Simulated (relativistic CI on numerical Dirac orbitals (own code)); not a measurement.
**Inner-shell lines of Hs75+**

Method of calculation: Dirac-Coulomb-Breit CI, orbitals from a KLI potential per configuration, a model potential for QED, valence Slater integrals scaled by 0.9 (own radial code, finite nucleus).

Configurations in the expansion (outside the closed core [Ar]): 3d10.4s2.4p3, 3d9.4s2.4p4, 3d9.4s2.4p3.4f, 3d9.4s2.4p3.5p, 3d9.4s.4p5, 3d10.4s.4p4. Levels of other configurations are missing.

The table holds the strongest lines. The upper levels have an inner-shell vacancy. Auger decay, open to those above the ionisation limit, is not computed, and radiative decays to configurations outside the model are missing too. Absolute energies can be off by a few tenths of a per cent, and at this charge the scaling can make term splittings too narrow, so close lines can change order. LS names give the leading component, which can be well under half, for lower levels too. Brackets number the levels in order of energy.

```
  λ (Å)                        Upper                     Lower   A (s⁻¹)  gA (s⁻¹)
2.31159   3d9.4s2.4p3.4f 2P_3/2 [73]  3d10.4s2.4p3 2P°_3/2 [1]  1.74e+15  6.96e+15
2.31155   3d9.4s2.4p3.4f 2D_5/2 [74]  3d10.4s2.4p3 2P°_3/2 [1]  1.72e+15  1.03e+16
 2.3101  3d9.4s2.4p3.4f 4P_5/2 [247]  3d10.4s2.4p3 4S°_3/2 [2]  1.70e+15  1.02e+16
2.30982  3d9.4s2.4p3.4f 2F_7/2 [250]  3d10.4s2.4p3 2D°_5/2 [3]  1.72e+15  1.38e+16
2.30916  3d9.4s2.4p3.4f 2D_5/2 [251]  3d10.4s2.4p3 2D°_5/2 [3]  1.72e+15  1.03e+16
2.30906  3d9.4s2.4p3.4f 2D_3/2 [254]  3d10.4s2.4p3 2P°_1/2 [4]  1.68e+15  6.71e+15
2.30903  3d9.4s2.4p3.4f 2P_3/2 [252]  3d10.4s2.4p3 2D°_5/2 [3]  1.69e+15  6.76e+15
2.30896  3d9.4s2.4p3.4f 4P_3/2 [248]  3d10.4s2.4p3 4S°_3/2 [2]  1.70e+15  6.81e+15
2.30823  3d9.4s2.4p3.4f 2D_5/2 [417]  3d10.4s2.4p3 2P°_3/2 [8]  1.75e+15  1.05e+16
2.30673  3d9.4s2.4p3.4f 2P_3/2 [420]  3d10.4s2.4p3 2P°_3/2 [8]  1.75e+15  7.00e+15
2.17522   3d9.4s2.4p3.4f 2D_3/2 [96]  3d10.4s2.4p3 2P°_3/2 [1]  1.64e+15  6.57e+15
2.17413   3d9.4s2.4p3.4f 2D_5/2 [99]  3d10.4s2.4p3 2P°_3/2 [1]  1.15e+15  6.92e+15
2.17281  3d9.4s2.4p3.4f 4P_3/2 [291]  3d10.4s2.4p3 4S°_3/2 [2]  1.44e+15  5.77e+15
2.17268  3d9.4s2.4p3.4f 4P_1/2 [292]  3d10.4s2.4p3 4S°_3/2 [2]  1.89e+15  3.78e+15
2.17222  3d9.4s2.4p3.4f 2F_7/2 [298]  3d10.4s2.4p3 2D°_5/2 [3]  1.82e+15  1.45e+16
2.17167  3d9.4s2.4p3.4f 2F_5/2 [294]  3d10.4s2.4p3 4S°_3/2 [2]  1.54e+15  9.22e+15
2.17158  3d9.4s2.4p3.4f 2P_3/2 [300]  3d10.4s2.4p3 2D°_5/2 [3]  1.51e+15  6.04e+15
2.17127  3d9.4s2.4p3.4f 2D_5/2 [301]  3d10.4s2.4p3 2D°_5/2 [3]  1.02e+15  6.14e+15
2.16932  3d9.4s2.4p3.4f 2D_5/2 [440]  3d10.4s2.4p3 2P°_3/2 [8]  1.92e+15  1.15e+16
2.16896  3d9.4s2.4p3.4f 2P_3/2 [441]  3d10.4s2.4p3 2P°_3/2 [8]  1.78e+15  7.12e+15
```

The run behind this took 1.1 s (wall time) on one thread (processor not recorded).
